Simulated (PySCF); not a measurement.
Which determinant of AtBr⁺ lies lowest?

Unrestricted PBE0; PySCF, scalar-relativistic core potentials, basis sets At cc-pVDZ-PP with ECP60, Br cc-pVDZ-PP with ECP10. Outer shells of the fragments: At+ 5d10 6s2 6p4; Br 3d10 4s2 4p5.

Followed along the bond (rough minima from three points):

```tsv
2Ms+1	unpaired	⟨S²⟩ at the start	R at minimum (Å)	Te (eV)
2	π ↑	0.75	2.51	0.00
4	σ ↑, π ↑↑	3.76	none in the scan	≤ 1.16
2	σ ↓, π ↑↑	1.76	none in the scan	≤ 1.62
```

Solutions found at the starting distance of 2.640 Å, counted from the lowest of them; the search is not exhaustive and high or unbound solutions are not listed, so other states can lie among these:

```
2Ms+1   unpaired   term  E (eV)  ⟨S²⟩  ⟨Lz²⟩  μ (D)
    2        π ↑     ²Π    0.00  0.75   1.00  -0.53
    4  σ ↑, π ↑↑    ⁴Σ⁻    1.13  3.76   0.00  -0.33
    2  σ ↓, π ↑↑  mixed    1.60  1.76   0.00  -0.27
    2  σ ↑, π ↑↓  mixed    1.60  1.76   2.01  -0.18
    2        σ ↑  mixed    2.33  0.75   2.00   0.01
    4  σ ↑, π ↑↑  mixed    2.35  3.75   2.01   1.49
    4  σ ↑↑, π ↑     ⁴Π    3.91  3.75   1.00   0.21
    2        π ↑     ²Π    4.62  0.75   1.02   0.18
```

A term symbol is given only where ⟨S²⟩ and ⟨Lz²⟩ are close to those of a pure state; real π, δ and φ orbitals otherwise mix terms. A positive dipole points towards Br; it is taken about the centre of mass and depends on that origin.

These are scalar-relativistic numbers at best; spin–orbit coupling would shift them, the dissociation energy most. Counting both spins, an empty level lies below a filled one in some of these solutions, because spin and occupation are held.

The PySCF run behind this (2 atoms in its input) took 8.5 s on one thread of Arm Neoverse V2. The host was shared with other jobs.
